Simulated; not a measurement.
**Molecular dynamics of H$_{6}$OSSi$_{2}$**

Input:

```yaml
crystal:
  periodic: [false, false, false]
  atoms:
    - { symbol: Si, position_ang: [-0.4421, -0.18, -0.6701] }
    - { symbol: O, position_ang: [1.3226, 0.8518, -0.9835] }
    - { symbol: S, position_ang: [0.4411, -1.6393, -1.8266] }
    - { symbol: H, position_ang: [1.5317, -0.2309, -1.6249] }
    - { symbol: H, position_ang: [-1.3186, 0.7656, -1.3702] }
    - { symbol: Si, position_ang: [-0.6555, -0.2726, 1.6291] }
    - { symbol: H, position_ang: [1.3194, 1.5978, -1.5834] }
    - { symbol: H, position_ang: [-0.5299, 1.0548, 2.2375] }
    - { symbol: H, position_ang: [0.3258, -1.1537, 2.2589] }
    - { symbol: H, position_ang: [-1.9947, -0.7935, 1.9332] }
magnetization:
  spin_polarized: true
basis:
  gaussian: { orbitals: STO-3G }
hamiltonian:
  xc: pbe0
md:
  timestep: 0.5
  n_steps: 150
  ensemble: nve
  temperature: 300.0
  initial_velocities: maxwell_boltzmann
  seed: 773762
```

Command:

```bash
$ dft run input.yaml --threads 1 --pin off --max-ram 2048MiB --backend cpu --events-out ev --progress --plain --runs-dir out
```

It starts from a rough guess of a transition structure, not a stationary point.

Output, in part (one step line in 3, the closing report, with atoms numbered from 0):

```
md step     0: t =     0.00 fs  T =   300.0 K  F+E_penalty+E_count = -28390.84311714 eV  E_kin = 0.310224 eV  conserved = -28390.53289315 eV  (25 SCF iters)
md step     3: t =     1.50 fs  T =   397.5 K  F+E_penalty+E_count = -28390.94689526 eV  E_kin = 0.411060 eV  conserved = -28390.53583495 eV  (29 SCF iters)
md step     6: t =     3.00 fs  T =   491.0 K  F+E_penalty+E_count = -28391.04416669 eV  E_kin = 0.507689 eV  conserved = -28390.53647741 eV  (30 SCF iters)
md step     9: t =     4.50 fs  T =   433.7 K  F+E_penalty+E_count = -28390.98182077 eV  E_kin = 0.448456 eV  conserved = -28390.53336477 eV  (28 SCF iters)
md step    12: t =     6.00 fs  T =   550.2 K  F+E_penalty+E_count = -28391.10337934 eV  E_kin = 0.568930 eV  conserved = -28390.53444929 eV  (29 SCF iters)
md step    15: t =     7.50 fs  T =   716.5 K  F+E_penalty+E_count = -28391.27860323 eV  E_kin = 0.740922 eV  conserved = -28390.53768155 eV  (28 SCF iters)
md step    18: t =     9.00 fs  T =   672.4 K  F+E_penalty+E_count = -28391.22830122 eV  E_kin = 0.695338 eV  conserved = -28390.53296311 eV  (27 SCF iters)
md step    21: t =    10.50 fs  T =   837.5 K  F+E_penalty+E_count = -28391.40203310 eV  E_kin = 0.866080 eV  conserved = -28390.53595334 eV  (27 SCF iters)
md step    24: t =    12.00 fs  T =  1001.1 K  F+E_penalty+E_count = -28391.57185200 eV  E_kin = 1.035235 eV  conserved = -28390.53661696 eV  (28 SCF iters)
md step    27: t =    13.50 fs  T =  1008.6 K  F+E_penalty+E_count = -28391.57741481 eV  E_kin = 1.042982 eV  conserved = -28390.53443244 eV  (28 SCF iters)
md step    30: t =    15.00 fs  T =  1088.1 K  F+E_penalty+E_count = -28391.66061103 eV  E_kin = 1.125222 eV  conserved = -28390.53538935 eV  (27 SCF iters)
md step    33: t =    16.50 fs  T =  1126.8 K  F+E_penalty+E_count = -28391.70280348 eV  E_kin = 1.165170 eV  conserved = -28390.53763387 eV  (26 SCF iters)
md step    36: t =    18.00 fs  T =   994.3 K  F+E_penalty+E_count = -28391.56081412 eV  E_kin = 1.028206 eV  conserved = -28390.53260814 eV  (23 SCF iters)
md step    39: t =    19.50 fs  T =  1110.9 K  F+E_penalty+E_count = -28391.68661702 eV  E_kin = 1.148717 eV  conserved = -28390.53790051 eV  (26 SCF iters)
md step    42: t =    21.00 fs  T =  1052.6 K  F+E_penalty+E_count = -28391.62545878 eV  E_kin = 1.088465 eV  conserved = -28390.53699404 eV  (26 SCF iters)
md step    45: t =    22.50 fs  T =   830.2 K  F+E_penalty+E_count = -28391.39127079 eV  E_kin = 0.858476 eV  conserved = -28390.53279504 eV  (27 SCF iters)
md step    48: t =    24.00 fs  T =   901.3 K  F+E_penalty+E_count = -28391.46705738 eV  E_kin = 0.931970 eV  conserved = -28390.53508786 eV  (26 SCF iters)
md step    51: t =    25.50 fs  T =  1016.5 K  F+E_penalty+E_count = -28391.58946167 eV  E_kin = 1.051099 eV  conserved = -28390.53836245 eV  (23 SCF iters)
md step    54: t =    27.00 fs  T =   937.7 K  F+E_penalty+E_count = -28391.50145398 eV  E_kin = 0.969639 eV  conserved = -28390.53181466 eV  (23 SCF iters)
md step    57: t =    28.50 fs  T =  1168.0 K  F+E_penalty+E_count = -28391.74523681 eV  E_kin = 1.207803 eV  conserved = -28390.53743414 eV  (23 SCF iters)
md step    60: t =    30.00 fs  T =  1306.8 K  F+E_penalty+E_count = -28391.88714819 eV  E_kin = 1.351365 eV  conserved = -28390.53578313 eV  (25 SCF iters)
md step    63: t =    31.50 fs  T =  1391.4 K  F+E_penalty+E_count = -28391.97315646 eV  E_kin = 1.438789 eV  conserved = -28390.53436753 eV  (26 SCF iters)
md step    66: t =    33.00 fs  T =  1595.3 K  F+E_penalty+E_count = -28392.18603611 eV  E_kin = 1.649643 eV  conserved = -28390.53639324 eV  (25 SCF iters)
md step    69: t =    34.50 fs  T =  1695.4 K  F+E_penalty+E_count = -28392.28947724 eV  E_kin = 1.753211 eV  conserved = -28390.53626669 eV  (23 SCF iters)
md step    72: t =    36.00 fs  T =  1755.5 K  F+E_penalty+E_count = -28392.34957690 eV  E_kin = 1.815306 eV  conserved = -28390.53427116 eV  (23 SCF iters)
md step    75: t =    37.50 fs  T =  1870.6 K  F+E_penalty+E_count = -28392.47290281 eV  E_kin = 1.934386 eV  conserved = -28390.53851661 eV  (26 SCF iters)
md step    78: t =    39.00 fs  T =  1700.0 K  F+E_penalty+E_count = -28392.29265572 eV  E_kin = 1.757905 eV  conserved = -28390.53475063 eV  (28 SCF iters)
md step    81: t =    40.50 fs  T =  1609.5 K  F+E_penalty+E_count = -28392.19822334 eV  E_kin = 1.664317 eV  conserved = -28390.53390584 eV  (27 SCF iters)
md step    84: t =    42.00 fs  T =  1713.8 K  F+E_penalty+E_count = -28392.30922723 eV  E_kin = 1.772193 eV  conserved = -28390.53703457 eV  (27 SCF iters)
md step    87: t =    43.50 fs  T =  1648.2 K  F+E_penalty+E_count = -28392.24194497 eV  E_kin = 1.704412 eV  conserved = -28390.53753277 eV  (27 SCF iters)
md step    90: t =    45.00 fs  T =  1411.2 K  F+E_penalty+E_count = -28391.99172166 eV  E_kin = 1.459245 eV  conserved = -28390.53247681 eV  (25 SCF iters)
md step    93: t =    46.50 fs  T =  1396.5 K  F+E_penalty+E_count = -28391.98129429 eV  E_kin = 1.444079 eV  conserved = -28390.53721552 eV  (28 SCF iters)
md step    96: t =    48.00 fs  T =  1250.2 K  F+E_penalty+E_count = -28391.82776324 eV  E_kin = 1.292805 eV  conserved = -28390.53495824 eV  (28 SCF iters)
md step    99: t =    49.50 fs  T =  1143.9 K  F+E_penalty+E_count = -28391.71579182 eV  E_kin = 1.182880 eV  conserved = -28390.53291178 eV  (28 SCF iters)
md step   102: t =    51.00 fs  T =  1314.2 K  F+E_penalty+E_count = -28391.89430414 eV  E_kin = 1.358940 eV  conserved = -28390.53536459 eV  (28 SCF iters)
md step   105: t =    52.50 fs  T =  1476.3 K  F+E_penalty+E_count = -28392.06406894 eV  E_kin = 1.526612 eV  conserved = -28390.53745664 eV  (27 SCF iters)
md step   108: t =    54.00 fs  T =  1469.0 K  F+E_penalty+E_count = -28392.05252774 eV  E_kin = 1.519076 eV  conserved = -28390.53345153 eV  (25 SCF iters)
md step   111: t =    55.50 fs  T =  1583.0 K  F+E_penalty+E_count = -28392.17402810 eV  E_kin = 1.636979 eV  conserved = -28390.53704880 eV  (24 SCF iters)
md step   114: t =    57.00 fs  T =  1555.9 K  F+E_penalty+E_count = -28392.14451315 eV  E_kin = 1.608890 eV  conserved = -28390.53562280 eV  (26 SCF iters)
md step   117: t =    58.50 fs  T =  1480.2 K  F+E_penalty+E_count = -28392.06492560 eV  E_kin = 1.530672 eV  conserved = -28390.53425315 eV  (27 SCF iters)
md step   120: t =    60.00 fs  T =  1522.0 K  F+E_penalty+E_count = -28392.10955116 eV  E_kin = 1.573829 eV  conserved = -28390.53572259 eV  (27 SCF iters)
md step   123: t =    61.50 fs  T =  1510.1 K  F+E_penalty+E_count = -28392.09828655 eV  E_kin = 1.561596 eV  conserved = -28390.53669058 eV  (24 SCF iters)
md step   126: t =    63.00 fs  T =  1449.4 K  F+E_penalty+E_count = -28392.03181056 eV  E_kin = 1.498786 eV  conserved = -28390.53302433 eV  (23 SCF iters)
md step   129: t =    64.50 fs  T =  1547.7 K  F+E_penalty+E_count = -28392.13991170 eV  E_kin = 1.600410 eV  conserved = -28390.53950213 eV  (24 SCF iters)
md step   132: t =    66.00 fs  T =  1292.0 K  F+E_penalty+E_count = -28391.87100617 eV  E_kin = 1.336060 eV  conserved = -28390.53494624 eV  (26 SCF iters)
md step   135: t =    67.50 fs  T =  1083.4 K  F+E_penalty+E_count = -28391.65328217 eV  E_kin = 1.120343 eV  conserved = -28390.53293925 eV  (27 SCF iters)
md step   138: t =    69.00 fs  T =  1168.0 K  F+E_penalty+E_count = -28391.74489246 eV  E_kin = 1.207843 eV  conserved = -28390.53704985 eV  (26 SCF iters)
md step   141: t =    70.50 fs  T =  1105.2 K  F+E_penalty+E_count = -28391.67965204 eV  E_kin = 1.142852 eV  conserved = -28390.53680035 eV  (24 SCF iters)
md step   144: t =    72.00 fs  T =   978.4 K  F+E_penalty+E_count = -28391.54388192 eV  E_kin = 1.011764 eV  conserved = -28390.53211794 eV  (24 SCF iters)
md step   147: t =    73.50 fs  T =  1165.1 K  F+E_penalty+E_count = -28391.74192044 eV  E_kin = 1.204765 eV  conserved = -28390.53715530 eV  (24 SCF iters)
md step   150: t =    75.00 fs  T =  1249.2 K  F+E_penalty+E_count = -28391.82720245 eV  E_kin = 1.291806 eV  conserved = -28390.53539620 eV  (24 SCF iters)
Total energy: -28391.82721904 eV, -1043.3804056281 hartree
Atom 0 at     0.106948     0.005723    -0.711377 Å, force    -3.776213    -2.686527    -1.606554 eV/Å
Atom 1 at     0.875040     1.476195    -0.742879 Å, force     4.049531     0.145943     2.952984 eV/Å
Atom 2 at     0.171408    -1.929898    -1.736656 Å, force     1.471435     0.258080     0.121587 eV/Å
Atom 3 at     1.454182    -2.404885    -1.583312 Å, force    -0.537915     0.397101     0.259594 eV/Å
Atom 4 at    -0.934106     0.374960    -1.666772 Å, force    -0.387733     0.133211     0.703387 eV/Å
Atom 5 at    -0.657510    -0.364076     1.401567 Å, force     0.513196    -0.205462     0.708777 eV/Å
Atom 6 at     1.520430     1.261736     0.115983 Å, force    -1.136662     1.625106    -2.427260 eV/Å
Atom 7 at    -1.094766     0.878540     2.019560 Å, force    -0.105138    -0.249306    -0.184069 eV/Å
Atom 8 at     0.515264    -0.762846     2.195372 Å, force    -0.569554     0.036355    -0.266950 eV/Å
Atom 9 at    -1.687570    -1.401111     1.580008 Å, force     0.479055     0.545499    -0.261495 eV/Å
Dipole moment:     0.346328    -0.039888     0.284264 e Å
```

All steps were run. The conserved energy stayed within 0.66 meV per atom of its start (net change -0.25 meV per atom), so the integration is sound. The system heated up, since it started high on the potential surface and ran downhill. A run of 0.075 ps of so small a system gives no equilibrium averages. The orbitals stay closed-shell, which can raise the energy where a bond breaks towards radicals; this wasn't checked here. Limits of this set-up: minimal basis.

The step under study would form O2–H4 and break Si1–O2, S3–H4. These pairs go: O2–H4 1.28 → 4.01 Å, Si1–O2 2.07 → 1.66 Å, S3–H4 1.79 → 1.38 Å. In the last frame they stand as before the step (other bonds may differ from the relaxed reactants and products). It ends as one piece, H6OSSi2. Pairs count as bonded within 1.25 times the sum of covalent radii (0.12 Å more for H–H).

Last frame:

```xyz
10
Properties=species:S:1:pos:R:3
Si 0.107 0.006 -0.711
O 0.875 1.476 -0.743
S 0.171 -1.930 -1.737
H 1.454 -2.405 -1.583
H -0.934 0.375 -1.667
Si -0.657 -0.364 1.402
H 1.520 1.262 0.116
H -1.095 0.878 2.020
H 0.515 -0.763 2.195
H -1.688 -1.401 1.580
```

Run time: 7.7 min on 1 thread of Arm Neoverse V1, with other jobs on the host, peak memory 0.14 GiB.
